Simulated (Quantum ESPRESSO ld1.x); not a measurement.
Results of a calculation; reference values are marked as such.
Es5+, configuration [Rn] 5f8.

Level of theory: Dirac Kohn-Sham, revPBE, spin-unpolarised, spherical densities, point nucleus; open shells fill j = l - 1/2 first (ld1.x of Quantum ESPRESSO 7.5).

Energy parts (eV):
part                    energy
total                  -925257
kinetic                1191008
electron-nucleus      -2436334
Hartree                 335003
exchange-correlation    -14935

Orbitals (lengths in bohr, moments of r in powers of bohr; <r^-3> diverges for s and p1/2):
orbital	occ.	eigenvalue (eV)	<r^2>	<r^-3>
1s1/2	2	-139041	0.0002104	-
2s1/2	2	-26770.4	0.003063	-
2p1/2	2	-25858.0	0.002076	-
2p3/2	4	-20300.7	0.003234	46280
3s1/2	2	-6960.79	0.01990	-
3p1/2	2	-6549.37	0.01775	-
3p3/2	4	-5244.11	0.02380	11860
3d3/2	4	-4618.81	0.01768	2126
3d5/2	6	-4366.59	0.01927	1562
4s1/2	2	-1895.56	0.09090	-
4p1/2	2	-1706.90	0.08992	-
4p3/2	4	-1354.12	0.1158	3260
4d3/2	4	-1062.28	0.1130	557.5
4d5/2	6	-999.418	0.1209	397.4
4f5/2	6	-614.999	0.1100	102.5
4f7/2	8	-597.648	0.1137	94.98
5s1/2	2	-484.553	0.3729	-
5p1/2	2	-407.491	0.3984	-
5p3/2	4	-316.672	0.5120	835.8
5d3/2	4	-205.048	0.6171	123.0
5d5/2	6	-191.458	0.6624	86.18
6s1/2	2	-118.545	1.687	-
6p1/2	2	-94.2488	2.012	-
6p3/2	4	-77.3626	2.655	151.0
5f5/2	6	-68.2905	1.204	13.13
5f7/2	2	-66.1624	1.258	11.93

The highest occupied level is 5f7/2 at -66.162 eV. Summed over all electrons, <r^2> = 41.74 bohr^2, which gives a Langevin (diamagnetic) susceptibility term of -33.1 x 10^-6 cm^3/mol. For comparison, the ionisation energy in NIST's Atomic Spectra Database is 71 eV (theoretical). In exact Kohn-Sham theory the highest level is minus the ionisation energy, but local and semilocal functionals leave it too shallow, through self-interaction and a potential that decays too fast; potentials with the right tail come closer. The density falls to 0.001 e/bohr^3 at r = 3.08 bohr.

Beside tabulated values, note that spin-unpolarised runs miss the spin-polarisation part of the exchange energy of open shells.

Cost: the run behind this took 0.99 s of wall time on one thread (processor not recorded).
